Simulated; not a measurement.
The radon ion Rn2+, configuration [Hg] 6p4.

All-electron calculation, Dirac Kohn-Sham, PBE, spin-unpolarised, spherical densities, finite nucleus; open shells fill j = l - 1/2 first; Fermi nuclear charge, rms radius 5.6915 fm. Program: a radial shooting solver on a logarithmic mesh with Libxc functionals.

Energy parts (hartree):
total: -23610.8960
kinetic: 27969.1079
electron-nucleus: -60090.8568
Hartree: 8934.4990
exchange-correlation: -423.6460

Orbitals (lengths in bohr, moments of r in powers of bohr; <r^-3> diverges for s and p1/2):
| orbital | occ. | eigenvalue (hartree) | <r^-3> | <r^2> | small-component weight |
|---|---|---|---|---|---|
| 1s1/2 | 2 | -3615.203 | - | 0.0003154 | 1.09e-01 |
| 2s1/2 | 2 | -658.3112 | - | 0.004698 | 2.53e-02 |
| 2p1/2 | 2 | -633.7625 | - | 0.003278 | 2.55e-02 |
| 2p3/2 | 4 | -532.6858 | 27700 | 0.004452 | 2.21e-02 |
| 3s1/2 | 2 | -161.9621 | - | 0.03039 | 8.60e-03 |
| 3p1/2 | 2 | -150.7425 | - | 0.02747 | 8.56e-03 |
| 3p3/2 | 4 | -127.8822 | 6674 | 0.03371 | 7.57e-03 |
| 3d3/2 | 4 | -109.5384 | 1178 | 0.02553 | 7.46e-03 |
| 3d5/2 | 6 | -104.7517 | 940.5 | 0.02721 | 7.20e-03 |
| 4s1/2 | 2 | -39.14384 | - | 0.1436 | 3.03e-03 |
| 4p1/2 | 2 | -34.18281 | - | 0.1446 | 2.93e-03 |
| 4p3/2 | 4 | -28.43686 | 1689 | 0.1742 | 2.55e-03 |
| 4d3/2 | 4 | -20.37663 | 274.6 | 0.1776 | 2.34e-03 |
| 4d5/2 | 6 | -19.30595 | 213.8 | 0.1875 | 2.25e-03 |
| 4f5/2 | 6 | -8.78580 | 49.66 | 0.1937 | 1.90e-03 |
| 4f7/2 | 8 | -8.52702 | 46.84 | 0.1992 | 1.86e-03 |
| 5s1/2 | 2 | -8.08137 | - | 0.6631 | 8.82e-04 |
| 5p1/2 | 2 | -6.28185 | - | 0.7404 | 7.93e-04 |
| 5p3/2 | 4 | -5.08072 | 349.9 | 0.9013 | 6.69e-04 |
| 5d3/2 | 4 | -2.49510 | 42.71 | 1.273 | 4.83e-04 |
| 5d5/2 | 6 | -2.33207 | 32.63 | 1.357 | 4.56e-04 |
| 6s1/2 | 2 | -1.46841 | - | 3.680 | 1.79e-04 |
| 6p1/2 | 2 | -1.02270 | - | 4.880 | 1.34e-04 |
| 6p3/2 | 2 | -0.86310 | 45.43 | 6.086 | 1.08e-04 |

The highest occupied level is 6p3/2 at -23.486 eV. For comparison, the ionisation energy in NIST's Atomic Spectra Database is 29 eV (semi-empirical). In exact Kohn-Sham theory the highest level is minus the ionisation energy, but local and semilocal functionals leave it too shallow, through self-interaction and a potential that decays too fast; potentials with the right tail come closer. The density falls to 0.001 e/bohr^3 at r = 3.99 bohr. Summed over all electrons, <r^2> = 55.35 bohr^2, which gives a Langevin (diamagnetic) susceptibility term of -43.8 x 10^-6 cm^3/mol.

Beside tabulated values, note that spin-unpolarised runs miss the spin-polarisation part of the exchange energy of open shells.

Run time: the calculation behind this took 0.2 s (wall time) on one thread (processor not recorded).
